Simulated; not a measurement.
Values are calculated unless marked as measured or tabulated.
Bh97+, 10 electrons, occupied as [Ne] (the NIST ground configuration).

Level of theory: scalar-relativistic Kohn-Sham, BLYP, spin-polarised, spherical densities, finite nucleus; Fermi nuclear charge, rms radius 5.97 fm (estimated from 0.836 A^(1/3) + 0.57 fm) (a radial shooting solver on a logarithmic mesh with Libxc functionals).

Energy parts (eV):
part                       energy
total                  -707057.63
kinetic                 988360.55
electron-nucleus      -1724933.92
Hartree                  35848.96
exchange-correlation     -6333.22

Orbitals (lengths in bohr, moments of r in powers of bohr; <r^-3> diverges for s and p1/2; r(max) is where P^2 peaks):
orbital,occ.,eigenvalue (eV),<r^-3>,<r^4>,r(max),<r>
1s,2,-181185.6,-,8.265e-08,0.005936,0.01068
2s,2,-44534.84,-,9.861e-06,0.03724,0.04433
2p,6,-36929.03,96340,0.00001062,0.03355,0.04337
3s,0,-18180.00,-,0.0002828,0.1031,0.1095
3p,0,-16011.05,29380,0.0003579,0.1080,0.1147
3d,0,-14879.19,2895,0.0002466,0.08680,0.1028

The highest occupied level is 2p at -36929 eV. The density falls to 0.001 e/bohr^3 at r = 0.22 bohr. Summed over all electrons, <r^2> = 0.01889 bohr^2, which gives a Langevin (diamagnetic) susceptibility term of -0.015 x 10^-6 cm^3/mol.

The run behind this took 0.09 s (wall time) on one thread (processor not recorded).
